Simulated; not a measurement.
The numbers below are computed, except where a source is named.
Neutral moscovium, 115 electrons, occupied as [Rn] 5f14 6d10 7s2 7p3 (a chosen configuration; the ground configuration is not known). Code: a radial shooting solver on a logarithmic mesh with Libxc functionals. Model: Dirac Kohn-Sham, PBE, spin-unpolarised, spherical densities, point nucleus; open shells are shared between the two j in proportion to 2j + 1.

Normalised radial functions P(r) = r R(r) (large component), r in bohr:

r,5f7/2,6d3/2,7s1/2
0.0008349,0.0000,0.0001,0.0648
0.00136,0.0000,0.0002,0.0765
0.002216,0.0000,0.0006,0.0840
0.003609,0.0000,0.0018,0.0800
0.00588,0.0001,0.0053,0.0535
0.009579,0.0005,0.0152,-0.0048
0.0156,0.0029,0.0424,-0.0828
0.02542,0.0153,0.1059,-0.1143
0.04141,0.0685,0.2099,-0.0042
0.06746,0.2436,0.2537,0.1573
0.1099,0.5996,0.0071,0.0014
0.179,0.7825,-0.3451,-0.2111
0.2916,-0.0031,0.0506,0.2187
0.4751,-1.2217,0.4919,0.0136
0.774,-1.1442,-0.3974,-0.4089
1.261,-0.3648,-0.9752,0.4754
2.054,-0.0384,-0.5167,0.7935
3.346,-0.0009,-0.1030,0.3048
5.451,0.0000,-0.0064,0.0348
8.88,0.0000,-0.0001,0.0008

5f7/2: eigenvalue -106.10 eV, 1 radial node at r = 0.291 bohr, <r> = 0.666 bohr, 90 % of the charge inside 0.996 bohr. 6d3/2: eigenvalue -24.117 eV, 3 radial nodes at r = 0.111, 0.282, 0.654 bohr, <r> = 1.42 bohr, 90 % of the charge inside 2.09 bohr. 7s1/2: eigenvalue -18.492 eV, 6 radial nodes at r = 0.00927, 0.0419, 0.110, 0.238, 0.479, 1.01 bohr, <r> = 2.05 bohr, 90 % of the charge inside 2.96 bohr.

The run behind this needed 0.28 s of wall time on one thread (processor not recorded).
